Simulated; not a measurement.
Consider the hydrogenolysis of the Si–F bond: `CC[SiH](F)[AlH2]` + H₂ → `CC[SiH2][AlH2]` + H–F.

Calculated with an electronic-structure code (gas phase, PBE0-D4/def2-TZVP geometries, no zero-point term in ΔE). CBS: MP2 limit from def2 TZ/QZ plus the TZ coupled-cluster correction, frozen cores. This one scheme is used for every species. Functionals use def2-TZVPP. Each species was taken in one conformer, which may not be the lowest.

`CC[SiH](F)[AlH2]`:

Cartesian coordinates in Å:
```
C -0.986 -1.742 0.782
C -0.669 -0.636 -0.221
Si 0.673 0.539 0.356
F 1.998 -0.338 0.664
Al 1.195 2.351 -1.244
H -1.768 -2.409 0.410
H -1.328 -1.327 1.733
H -0.103 -2.351 0.990
H -1.562 -0.030 -0.425
H -0.373 -1.066 -1.185
H 0.246 1.103 1.676
H 0.024 3.328 -1.701
H 2.653 2.578 -1.833
```

H₂:

Cartesian coordinates in Å:
```
H -0.279 0.202 -0.143
H 0.279 -0.202 0.143
```

`CC[SiH2][AlH2]`:

Cartesian coordinates in Å:
```
C -1.554 0.535 0.625
C -0.098 0.919 0.864
Si 1.041 0.412 -0.555
Al 1.031 -2.003 -1.016
H -1.670 -0.548 0.523
H -2.197 0.854 1.450
H -1.943 0.993 -0.288
H 0.271 0.456 1.785
H -0.006 2.001 1.008
H 0.624 1.147 -1.791
H 2.440 0.858 -0.266
H 1.856 -2.608 -2.236
H 0.207 -3.015 -0.102
```

H–F:

```xyz
2

F    -0.350   -0.055    0.294
H     0.350    0.055   -0.294
```

| level | ΔE (kJ/mol) |
| --- | --- |
| PBE-D4 | 98.9 |
| PBE | 98.5 |

(1) What does CCSD(T)/CBS give? (Best estimate.)

Largest T1 diagnostic among the species: 0.011.

Results:

(1) The calculation gave: +103.2 kJ/mol. The listed levels differ from it by -4.3, -4.7 kJ/mol.

CCSD(T)/CBS has its own doubt, a few kJ/mol and more with outer-core shells, so smaller differences from it don't rank the levels.

Wall times of runs on species here (2 to 13 atoms): PBE0-D4/def2-TZVP vibrational analysis (2 runs), 0.15 to 1.2 s each on 2 threads; PBE-D4/def2-TZVPP single point (4 runs), 0.1 to 2.9 s each on 2 to 4 threads; PBE0-D4/def2-TZVP relaxation (4 runs), 0.15 to 45 s each on 2 to 4 threads; CCSD(T)/def2-TZVPP single point (4 runs), 0.1 s to 3 min each on 2 to 4 threads. They ran on Arm Neoverse V1 or Arm Neoverse V2 (where recorded). Some hosts were shared, so the times are rough. The program was a development build.
